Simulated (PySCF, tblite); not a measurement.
Isomers of C8H12Cl2. All values are computed: GFN2-xTB (tblite) harmonic vibrations without scaling, gas phase. Against measured fundamentals such values can be off by several per cent, at times by over 20. One conformer each.

Electronic energies: PBE0/pcSseg-1 single points on the GFN2-xTB geometries (PySCF, gas phase).

```tsv
SMILES	electronic energy, lowest = 0 (kcal/mol)
C=CCC/C=C(/C)C(Cl)Cl	26.3
C[C@@H]1CCCC(=C(Cl)Cl)C1	0.0
C/C(=C/CC1CC1)C(Cl)Cl	27.8
```

Question: How do GFN2-xTB zero-point energies change the relative energies?

Answer: 
```
                  SMILES  ZPE (kcal/mol)  of it from modes above 1550 cm⁻¹  electronic (kcal/mol)  with ZPE, lowest = 0 (kcal/mol)  lowest mode (cm⁻¹)  rings
C[C@@H]1CCCC(=C(Cl)Cl)C1           113.8                              53.7                    0.0                              0.0                  60      1
    C=CCC/C=C(/C)C(Cl)Cl           110.4                              56.9                   26.3                             22.9                  19      0
   C/C(=C/CC1CC1)C(Cl)Cl           111.5                              54.7                   27.8                             25.5                  25      1
```

The zero-point energies span 3.4 kcal/mol, from `C=CCC/C=C(/C)C(Cl)Cl` to `C[C@@H]1CCCC(=C(Cl)Cl)C1`. The order is unchanged.

Question: And how do the electronic energies of GFN2-xTB itself compare?

Answer: `C[C@@H]1CCCC(=C(Cl)Cl)C1` 0.0; `C=CCC/C=C(/C)C(Cl)Cl` 41.3; `C/C(=C/CC1CC1)C(Cl)Cl` 35.4 kcal/mol, lowest = 0. Against the energies above, taken from the same isomer `C[C@@H]1CCCC(=C(Cl)Cl)C1`, the largest difference is 15.0 kcal/mol.

Wall time of the runs with 22 atoms in the input: PBE0/pcSseg-1 NMR shielding in PySCF (3 runs), 60 to 89 s each. They ran on one thread of Intel Xeon or Intel Xeon Platinum 8581C. The times give a sense of scale. The hosts were shared with other jobs.
